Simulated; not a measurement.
Calculated with an electronic-structure code (gas phase, PBE0-D4/def2-TZVP geometries, no zero-point term in ΔE). CBS: MP2 limit from def2 TZ/QZ plus the TZ coupled-cluster correction, frozen cores. Functionals use def2-TZVPP. B3LYP here is the variant with VWN-RPA as its local correlation; programs differ in this. For Ge outer-core shells are correlated without core-valence functions, which leaves a few kJ/mol of doubt a bond. Scalar relativity is left out up to krypton. One conformer a species, not always the lowest.

`[CH3][Al]([F])[GeH3]` + `CC(N)=S` → `CNC(C)=S` + `[F][AlH][GeH3]`  (substitution at a C–Al bond)

```
             level  ΔE (kcal/mol)
          B3LYP-D4           17.6
             B3LYP           18.4
    MP2/def2-TZVPP           18.3
SCS-MP2/def2-QZVPP           17.6
```

Question: What does CCSD(T)/CBS give? (Best estimate.)

Answer: the program gave: +18.3 kcal/mol. The listed levels differ from it by -0.7, 0.1, 0.0, -0.7 kcal/mol.

Largest T1 diagnostic among the species: 0.016.

The D4 term adds −0.8 kcal/mol with B3LYP and −0.4 kcal/mol with PBE0; it sums over pairs of atoms, weighted by their polarisabilities, and B3LYP, whose exchange is more repulsive, gets the larger term. In def2-TZVPP, CCSD(T) changes the Hartree–Fock value by +0.9 kcal/mol (the triples alone add −0.1 kcal/mol) and MP2 changes it by +1.5 kcal/mol.

CCSD(T)/CBS has its own doubt, a few kJ/mol and more with outer-core shells, so smaller differences from it don't rank the levels.

Wall-clock times of runs on species here (7 to 12 atoms): PBE0-D4/def2-TZVPP single point (4 runs), 2 to 3.3 s each; MP2/def2-QZVPP single point (4 runs), 14 to 35 s each; PBE0-D4/def2-TZVP relaxation (4 runs), 11 s to 1.9 min each; PBE0-D4/def2-TZVP vibrational analysis (3 runs), 54 s to 1.7 min each. They ran on 2 to 4 threads of various AMD EPYC and Arm Neoverse processors (where recorded). Some hosts were shared, and the program was a development build.
